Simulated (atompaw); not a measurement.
## V: PAW (atompaw) pseudisation with LDA (PW92), scalar-relativistic reference atom.

* Element: vanadium (V)
* Generator: atompaw 4.2.0.5
* Type: PAW
* Functional: LDA (PW92)
* Relativity: scalar-relativistic
* Frozen core: [Ne]
* Valence charge: 13
* Reference configuration: 3s2 3p6 3d3 4s0 4p0 (charge +2)
* Partial waves: 3s (bound); 4s (bound, empty); 3p (bound); 4p (bound, empty); 3d (bound); 3d channel at -0.15 Ry
* Local potential: vpsmatchnc scheme with l = 3 at 0.5 Ry, radius 1.50 bohr
* Core correction: smooth core density matched at 1.05 bohr
* Augmentation charge: gaussian compensation charge, radius 1.70 bohr; PAW radius 2.05 bohr; waves and projectors: bloechl

All-electron outer shells of the reference configuration (LDA (PW92), scalar-relativistic, ld1.x):

| shell | level (eV) | outermost node (bohr) | outermost maximum (bohr) |
| --- | --- | --- | --- |
| 2p | -519.35 | – | 0.21 |
| 3s | -86.45 | 0.38 | 0.82 |
| 3p | -60.58 | 0.35 | 0.84 |
| 3d | -21.59 | – | 0.88 |
| 4s | -17.88 | 1.16 | 2.43 |
| 4p | -12.93 | 1.27 | 2.86 |

Problem. Does the generator finish with these settings?

Solution. Yes, a potential is produced.

Problem. Estimate the cutoffs (Ry, on a coarse ladder) from which the occupation-weighted sum of valence levels, in a spherical-Bessel basis at the reference potential, stays within 10 and 1 mRy of its value at 400 Ry.

Solution. 120 Ry and 160 Ry.

Problem. Does the potential have ghost states?

Solution. No extra level below or beside the all-electron valence levels (s, p, d, f tested).

Problem. Is the overlap operator S = 1 + Σ q|β⟩⟨β| positive definite (Bessel basis up to 400 Ry)?

Solution. Yes: its lowest eigenvalue is 0.15 (s channel).

Time and hardware: the atompaw run behind this needed 1.6 s on one thread (processor not recorded).
